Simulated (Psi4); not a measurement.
Br3Ga (SMILES [Br][Ga]([Br])[Br]), singlet, geometry from GFN2-xTB (such geometries of metal compounds can be far from the true shape).

Input for Psi4:
```
memory 2 GB

molecule mol {
0 1
  Ga    0.000000   -0.000000    0.000000
  Br    2.170325   -0.332258   -0.664246
  Br   -0.774229   -0.982708    1.922702
  Br   -1.396096    1.314966   -1.258456
}

set basis 6-31g*
set reference rks

energy('b3lyp')
print_variables()
```

Q: What does this run give for the dipole moment, total energy, number of basis functions, nuclear repulsion energy?

A: 
dipole moment: 0.00 D
total energy: -9645.9487 Eh
number of basis functions: 140
nuclear repulsion energy: 1240.3649 Eh
